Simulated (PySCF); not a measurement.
Geometry (Å), atoms numbered from 1 in this order:
```xyz
14

C    -3.1853   -0.2031    0.0016
S    -1.6653   -0.9064    0.7180
Si   -0.1742    0.2492   -0.3031
Si    1.9145   -0.5423    0.4101
N     3.1099    0.5616   -0.1958
H    -3.2808    0.8659    0.2392
H    -3.2167   -0.3454   -1.0881
H    -4.0293   -0.7426    0.4530
H    -0.3222    1.7089    0.0175
H    -0.3274    0.1212   -1.7888
H     1.8617   -0.7278    1.9015
H     2.1896   -1.8843   -0.1877
H     3.0257    1.5489    0.0196
H     4.0856    0.2834   -0.2029
```

Geometry: PBE0-D3(BJ)/def2-SVP; GIAO absolute shieldings from PySCF 2.14, gas phase, non-relativistic, averaged over equivalent atoms.

At PBE0/pcSseg-0 (75 basis functions, 6.8 s wall time on 1 thread of an Arm Neoverse V1, shared host):
```tsv
atoms	σ (ppm)
C1	172.6
S2	809.4
Si4	427.8
Si3	429.3
N5	290.0
H11/H12	27.46
H9/H10	28.34
H6/H7/H8	31.13
H13/H14	34.29
```

**Question.** What do these become at B97-D/pcSseg-1?

**Answer.** 
```json
{"atoms": "C1", "σ at B97-D/pcSseg-1": "159.2", "change": "-13.4"}
{"atoms": "S2", "σ at B97-D/pcSseg-1": "689.3", "change": "-120.1"}
{"atoms": "Si4", "σ at B97-D/pcSseg-1": "396.1", "change": "-31.7"}
{"atoms": "Si3", "σ at B97-D/pcSseg-1": "390.8", "change": "-38.5"}
{"atoms": "N5", "σ at B97-D/pcSseg-1": "262.2", "change": "-27.8"}
{"atoms": "H11/H12", "σ at B97-D/pcSseg-1": "26.48", "change": "-0.98"}
{"atoms": "H9/H10", "σ at B97-D/pcSseg-1": "26.92", "change": "-1.42"}
{"atoms": "H6/H7/H8", "σ at B97-D/pcSseg-1": "29.34", "change": "-1.79"}
{"atoms": "H13/H14", "σ at B97-D/pcSseg-1": "31.72", "change": "-2.57"}
```

The largest change is at S2 (sulfur bonded to C, Si). Cost: 151 basis functions, 19 s wall time on 1 thread of an Arm Neoverse V1, shared host.
